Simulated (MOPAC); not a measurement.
A run for MOPAC: AM1 on AsC, 2S+1 = 2, a spin state set in the input, which need not be the lowest, a point of a bond scan (R = 1.629 Å).

```
AM1 1SCF PRECISE CHARGE=0 UHF MS=0.5 THREADS=1
CAs

C      0.00000000 1     0.00000000 1     0.00000000 1
As     0.00000000 1     0.00000000 1     1.62920400 1
```

Program output:

```
*******************************************************************************
 **                                                                           **
 **                              MOPAC v23.2.5                                **
 **                                                                           **
 *******************************************************************************
 ** MOPAC's Digital Object Identifier: https://doi.org/10.5281/zenodo.6511958 **
 **                                                                           **
 ** Please cite the open-source release paper for use of this MOPAC version:  **
 ** J. E. Moussa and J. J. P. Stewart (2026)                                  **
 ** MOPAC: An open-source semiempirical molecular orbital program             **
 ** J. Open Source Softw., 11(119), 8025, https://doi.org/10.21105/joss.08025 **
 *******************************************************************************

                              AM1 CALCULATION RESULTS

 *******************************************************************************
 *  AM1        - The AM1 Hamiltonian to be used
 *  UHF        - UNRESTRICTED HARTREE-FOCK CALCULATION
 *
 *
 *
 *                 CHARGE ON SYSTEM = 0
 *
 *
 *
 *  MS=        - IN MECI, MAGNETIC COMPONENT OF SPIN =  0.5
 *  PRECISE    - TIGHTER CRITERIA TO BE USED
 *  1SCF       - DO 1 SCF AND THEN STOP
 *  THREADS=1  - MULTI-THREADING NOT USED
 *  T=         - A TIME OF 172800.0 SECONDS REQUESTED
 *  DUMP=N     - RESTART FILE WRITTEN EVERY 7200.0 SECONDS REQUESTED
 *******************************************************************************
AM1 1SCF PRECISE CHARGE=0 UHF MS=0.5 THREADS=1
 CAs

   ATOM   CHEMICAL          X               Y               Z
  NUMBER   SYMBOL      (ANGSTROMS)     (ANGSTROMS)     (ANGSTROMS)

     1       C          0.00000000  *   0.00000000  *   0.00000000  *
     2      As          0.00000000  *   0.00000000  *   1.62920400  *



          CARTESIAN COORDINATES

    NO.       ATOM           X           Y           Z

     1         C          0.0000      0.0000      0.0000
     2        As          0.0000      0.0000      1.6292

  C: (AM1): M.J.S. DEWAR ET AL, J. AM. CHEM. SOC. 107 3902-3909 (1985)
 As: (AM1): J. J. P. STEWART, J. MOL. MOD., 10, 155-164 (2004)

           Empirical Formula: C As  =     2 atoms



      MOLECULAR POINT GROUP   :   C*v


          UHF CALCULATION, NO. OF ALPHA ELECTRONS =    5
                           NO. OF BETA  ELECTRONS =    4

 -------------------------------------------------------------------------------
 AM1 1SCF PRECISE CHARGE=0 UHF MS=0.5 THREADS=1
 CAs



     1SCF WAS SPECIFIED, SO BFGS WAS NOT USED
     SCF FIELD WAS ACHIEVED


                              AM1 CALCULATION
                                                       MOPAC v23.2.5 Linux




          FINAL HEAT OF FORMATION =        138.81948 KCAL/MOL =     580.82070 KJ/MOL


          COSMO AREA              =         77.80 SQUARE ANGSTROMS
          COSMO VOLUME            =         61.97 CUBIC ANGSTROMS

          IONIZATION POTENTIAL    =          9.946151 EV
          ALPHA SOMO LUMO (EV)    =        -10.972 -0.670
          BETA  SOMO LUMO (EV)    =         -9.946 -0.273
          NO. OF ALPHA ELECTRONS  =          5
          NO. OF BETA  ELECTRONS  =          4
          MOLECULAR WEIGHT        =         86.9326         POINT GROUP:  C*v

          MOLECULAR DIMENSIONS (Angstroms)

            Atom       Atom       Distance
           As     2    C     1     1.62920
           As     2    C     1     0.00000
            C     1   As     2     0.00000


          SCF CALCULATIONS        =          1





   ATOM   CHEMICAL          X               Y               Z
  NUMBER   SYMBOL      (ANGSTROMS)     (ANGSTROMS)     (ANGSTROMS)

     1       C          0.00000000  *   0.00000000  *   0.00000000  *
     2      As          0.00000000  *   0.00000000  *   1.62920400  *

                             CARTESIAN COORDINATES

   1    C        0.000000000     0.000000000     0.000000000
   2   As        0.000000000     0.000000000     1.629204000


           Empirical Formula: C As  =     2 atoms



      MOLECULAR POINT GROUP   :   C*v


          ALPHA EIGENVALUES
 -26.88060 -15.73673 -11.08194 -11.08194 -10.97217  -0.67008  -0.67008   1.83012


           BETA EIGENVALUES
 -24.15425 -14.27507  -9.94615  -9.94615  -0.27258   0.98959   0.98959   2.66752


              NET ATOMIC CHARGES AND DIPOLE CONTRIBUTIONS

  ATOM NO.   TYPE          CHARGE      No. of ELECS.   s-Pop       p-Pop
    1          C          -0.288958        4.2890     1.58783     2.70113
    2         As           0.288958        4.7110     1.91137     2.79967
 DIPOLE           X         Y         Z       TOTAL
 POINT-CHG.     0.000     0.000     2.261     2.261
 HYBRID         0.000     0.000    -1.878     1.878
 SUM            0.000     0.000     0.383     0.383


          ATOMIC ORBITAL ELECTRON POPULATIONS

     Atom    s        px        py        pz
    1  C   1.58783   0.91813   0.91813   0.86488
    2 As   1.91137   1.08187   1.08187   0.63592


                    (SZ)    =    0.500000
                    (S**2)  =    1.287169


          ATOMIC ORBITAL SPIN POPULATIONS

    Atom   Total    s     px     py     pz
         Atomic
    1  C  1.9620  0.173  0.515  0.515  0.760
    2 As -0.9620  0.001 -0.515 -0.515  0.067

 **********************
 *                    *
 * JOB ENDED NORMALLY *
 *                    *
 **********************




 == MOPAC DONE ==
```

The run finished. Its determinant has ⟨S²⟩ = 1.29, a mixture of spin states.

Cost: about 0.020 core-seconds (a rough figure).
